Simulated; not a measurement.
Ac, configuration [Rn] 5f0.5 6d1.5 7s1 (fractional occupations, a model configuration).

Method: Dirac Kohn-Sham, LDA (Slater exchange, Perdew-Wang correlation), spin-unpolarised, spherical densities, point nucleus; open shells are shared between the two j in proportion to 2j + 1; computed with a radial shooting solver on a logarithmic mesh with Libxc functionals.

Energy parts (Ry):
part                        energy
total                  -51545.5852
kinetic                 62153.7176
electron-nucleus      -132199.5703
Hartree                 19374.8655
exchange-correlation     -874.5981

Orbitals (lengths in bohr, moments of r in powers of bohr):
| orbital | occ. | eigenvalue (Ry) | <1/r> | <r> |
|---|---|---|---|---|
| 1s1/2 | 2 | -7850.455 | 116.0 | 0.01432 |
| 2s1/2 | 2 | -1447.766 | 29.09 | 0.05944 |
| 2p1/2 | 2 | -1394.622 | 29.00 | 0.04834 |
| 2p3/2 | 4 | -1155.893 | 21.93 | 0.05816 |
| 3s1/2 | 2 | -360.8945 | 10.61 | 0.1547 |
| 3p1/2 | 2 | -336.7694 | 10.51 | 0.1456 |
| 3p3/2 | 4 | -282.2650 | 8.645 | 0.1633 |
| 3d3/2 | 4 | -243.5607 | 8.550 | 0.1411 |
| 3d5/2 | 6 | -232.3135 | 8.162 | 0.1464 |
| 4s1/2 | 2 | -89.57086 | 4.540 | 0.3377 |
| 4p1/2 | 2 | -78.83043 | 4.429 | 0.3366 |
| 4p3/2 | 4 | -64.84904 | 3.782 | 0.3727 |
| 4d3/2 | 4 | -47.59571 | 3.600 | 0.3712 |
| 4d5/2 | 6 | -45.00469 | 3.463 | 0.3822 |
| 4f5/2 | 6 | -22.37036 | 3.180 | 0.3762 |
| 4f7/2 | 8 | -21.71771 | 3.129 | 0.3817 |
| 5s1/2 | 2 | -19.21724 | 1.986 | 0.7144 |
| 5p1/2 | 2 | -15.16800 | 1.872 | 0.7474 |
| 5p3/2 | 4 | -12.01099 | 1.635 | 0.8284 |
| 5d3/2 | 4 | -6.12263 | 1.403 | 0.9458 |
| 5d5/2 | 6 | -5.66724 | 1.352 | 0.9758 |
| 6s1/2 | 2 | -2.99198 | 0.8247 | 1.605 |
| 6p1/2 | 2 | -1.87443 | 0.7217 | 1.816 |
| 6p3/2 | 4 | -1.38306 | 0.6240 | 2.065 |
| 7s1/2 | 1 | -0.35275 | 0.2913 | 4.307 |
| 6d3/2 | 0.6 | -0.23811 | 0.3718 | 3.472 |
| 6d5/2 | 0.9 | -0.21136 | 0.3512 | 3.668 |
| 5f5/2 | 0.214286 | -0.03952 | 0.6603 | 2.338 |
| 5f7/2 | 0.285714 | -0.01417 | 0.05782 | 34.97 |

The highest occupied level is 5f7/2 at -0.193 eV. The density falls to 0.001 e/bohr^3 at r = 5.26 bohr. Summed over all electrons, <r^2> = 486.1 bohr^2, which gives a Langevin (diamagnetic) susceptibility term of -385 x 10^-6 cm^3/mol.

Cost: the run behind this needed 0.7 s of wall time on one thread (processor not recorded).
